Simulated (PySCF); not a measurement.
Structure problem from calculated spectra and properties.

Elements present: C, H and P. Monoisotopic mass: 127.0671 u (electron mass counted); charge +1.

| Item | Value |
| --- | --- |
| 1H NMR | chemical shifts (computed TMS as zero) by class: 7.68 (2 H), 6.72 (1 H), 6.04 (2 H), 3.39 (1 H), 2.07 (3 H), 1.58 (3 H) ppm [GIAO B97-2/pcSseg-1] |
| NMR, other nuclei | isotropic shieldings of nuclei other than C and H, by class: 377 (1 P) ppm [GIAO B97-2/pcSseg-1] |
| Polarisability | 98.6 au [B3LYP/def2-SVPD] |
| Rotational structure | rotational constants A, B, C: 3.647, 1.191, 0.994 GHz [PBE0-D3(BJ)/def2-SVP] |
| 13C NMR | chemical shifts (computed TMS as zero) by class: 170.3 (2 C), 100.5 (2 C), 39.1 (1 C), 20.1 (1 C), 11.3 (1 C) ppm [GIAO B97-2/pcSseg-1] |
| UV, strongest line | among the 10 lowest singlet transitions: S6 at 7.18 eV (173 nm, f = 0.572) [TDDFT B3LYP/def2-SVPD] |
| UV, first state | lowest singlet excitation: 5.79 eV (214 nm, f = 0.007) [TDDFT B3LYP/def2-SVPD] |
| Valence photoelectron | vertical ionisation energy: 14.02 eV [ΔSCF B3LYP/def2-SVPD] |
| Triplet | lowest triplet excitation (Tamm–Dancoff): 4.28 eV [TDA B3LYP/def2-SVPD] |

The electronic properties come from PySCF, for the isolated species, density fitting. Levels stand in brackets. Geometry: PBE0-D3(BJ)/def2-SVP; no solvent, vibrations or thermal averaging. NMR classes are plain means over equivalent atoms (diastereotopic ones count apart unless rotation or inversion swaps them), as if these changed places fast.

**Question.** Which formula fits the mass and the elements?

**Answer.** C7H12P (calculated 127.0671). No other formula that holds each of these elements comes within 0.0003 u with a fitting electron parity and a possible valence count.

**Question.** What is the compound? Reason from the data.

**Answer.** Numbering: `[CH3:1][C@H:2]1[CH:3]=[CH:4][P@H+:5]([CH3:6])[CH:7]=[CH:8]1`. 7 carbons fall into 5 classes; from least to most shielded: alkene CH carbon [C3/C8] (170.3 ppm, 2 C), alkene CH carbon [C4/C7] (100.5 ppm, 2 C), allylic carbon [C2] (39.1 ppm), methyl carbon [C1] (20.1 ppm), chain sp3 carbon bound to phosphorus [C6] (11.3 ppm). Hydrogen classes from least to most shielded: 2 H on 2 alkene CH carbons, C3/C8 (7.68 ppm), 1 H on a phosphonium phosphorus, P5 (6.72 ppm), 2 H on 2 alkene CH carbons, C4/C7 (6.04 ppm), 1 H on an allylic carbon, C2 (3.39 ppm), 3 H on an sp3 carbon bound to phosphorus, C6 (2.07 ppm), 3 H on a methyl carbon, C1 (1.58 ppm, a mean of values up to 0.8 ppm apart in this geometry). The other shieldings belong to: 377 ppm, phosphonium phosphorus [P5]. The first electron is taken from the HOMO, whose largest Löwdin shares are 0.18 on each of 2 atoms of one kind (alkene CH carbon), 0.12 on an alkene CH carbon and 0.11 on an alkene CH carbon. The optimised geometry has point group Cs and is an asymmetric top. Structure: `C1=C[P@H+](C=C[C@@H]1C)C`. Computed isomers that give other values at the same levels: `C=C[P+]1(C)CC=CC1` (rotational constant A: 2.277 GHz; this holds for the one conformer computed). The assignments are read from this structure; whether some other isomer fits the data as well wasn't checked.

Wall time of the runs with 20 atoms in the input: B97-2/pcSseg-1 NMR shielding, 29 s; PBE0-D3(BJ)/def2-SVP geometry optimisation (2 runs), 1.8 to 3 min each; TDDFT B3LYP/def2-SVPD, 4.8 min. They ran on one thread of Arm Neoverse V1. This isn't a like-for-like benchmark. The hosts were shared, so the times are rough.
